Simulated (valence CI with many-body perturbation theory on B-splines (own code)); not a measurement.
Lr⁵⁴⁺: what each term of the Hamiltonian does

Computed by relativistic CI+MBPT: three valence electrons over a frozen Dirac-Fock core [Kr] 4d10, radial functions for each j: 8 s, 8 p, 9 d, 9 f, 6 g, 3 h, 2 i, with the one-electron correlation potential Σ1 (screened to all orders), the two-electron term Σ2, the three-electron term Σ3, Breit, model QED; selected single and double excitations, second order for the rest (own B-spline code, finite nucleus).

The last digits are not significant, and no measured levels were compared; by estimate large intervals hold to a few tenths of a per cent, small ones and those within an open d or f shell to about a per cent. Core correlation moves these levels by up to 9100 cm⁻¹, and in measured spectra 5 to 20 % of such shifts remained as error; rates that hang on mixing are uncertain with them. Only levels of the ground parity were solved; by the run's estimate the other parity begins above the list, which can be wrong where configurations are misplaced.

Each rung adds one term. CI alone is the Dirac-Coulomb CI over the frozen core; QED comes last and gives the full result, which names the levels. Energies are above (4f5/2^3) J=9/2 on the same rung, in cm⁻¹.

Levels are named by their leading jj configuration (3d3/2^4 stands for four electrons in 3d with j = 3/2), which in mixed levels can hold well under half, so a name can repeat and another be missing. Letters in brackets count levels of one name in rising energy.

```tsv
Level	CI alone
(4f5/2^3) J=3/2	71406
(4f5/2^3) J=5/2	118100
(4f5/2^2 4f7/2) J=11/2 [a]	211750
(4f5/2^2 4f7/2) J=9/2 [a]	248854
(4f5/2^2 4f7/2) J=13/2	278933
(4f5/2^2 4f7/2) J=5/2 [a]	275621
(4f5/2^2 4f7/2) J=3/2 [a]	276682
(4f5/2^2 4f7/2) J=7/2 [a]	280210
(4f5/2^2 4f7/2) J=15/2	315794
(4f5/2^2 4f7/2) J=7/2 [b]	313112
(4f5/2^2 4f7/2) J=5/2 [b]	333748
(4f5/2^2 4f7/2) J=1/2	334115
(4f5/2^2 4f7/2) J=3/2 [b]	335094
(4f5/2^2 4f7/2) J=11/2 [b]	341582
(4f5/2^2 4f7/2) J=9/2 [b]	368834
(4f5/2 4f7/2^2) J=13/2 [a]	453450
```

Q: What do these energies become with core correlation, Breit and QED?

A: (4f5/2^3) J=3/2 70833 (-573); (4f5/2^3) J=5/2 117000 (-1100); (4f5/2^2 4f7/2) J=11/2 [a] 209248 (-2503); (4f5/2^2 4f7/2) J=9/2 [a] 245611 (-3243); (4f5/2^2 4f7/2) J=13/2 271489 (-7445); (4f5/2^2 4f7/2) J=5/2 [a] 273073 (-2548); (4f5/2^2 4f7/2) J=3/2 [a] 275742 (-940); (4f5/2^2 4f7/2) J=7/2 [a] 276526 (-3684); (4f5/2^2 4f7/2) J=15/2 304320 (-11475); (4f5/2^2 4f7/2) J=7/2 [b] 309394 (-3719); (4f5/2^2 4f7/2) J=5/2 [b] 329677 (-4071); (4f5/2^2 4f7/2) J=1/2 329714 (-4401); (4f5/2^2 4f7/2) J=3/2 [b] 330730 (-4364); (4f5/2^2 4f7/2) J=11/2 [b] 332736 (-8845); (4f5/2^2 4f7/2) J=9/2 [b] 359351 (-9483); (4f5/2 4f7/2^2) J=13/2 [a] 447130 (-6321).

Q: How does the ionisation energy move along the ladder, and which term matters most?

A: CI alone 3119.9, + Σ1 3123.9, + Σ2 3131.7, + Σ3 3131.7, + Breit 3130.3, + QED 3130.5 eV. The largest step is Σ2, 7.7 eV. NIST lists 3060 ± 150 eV (theoretical).

Time and hardware: the run behind this needed 97 s (wall time) on one thread of Arm Neoverse V1. The host was shared with other jobs.
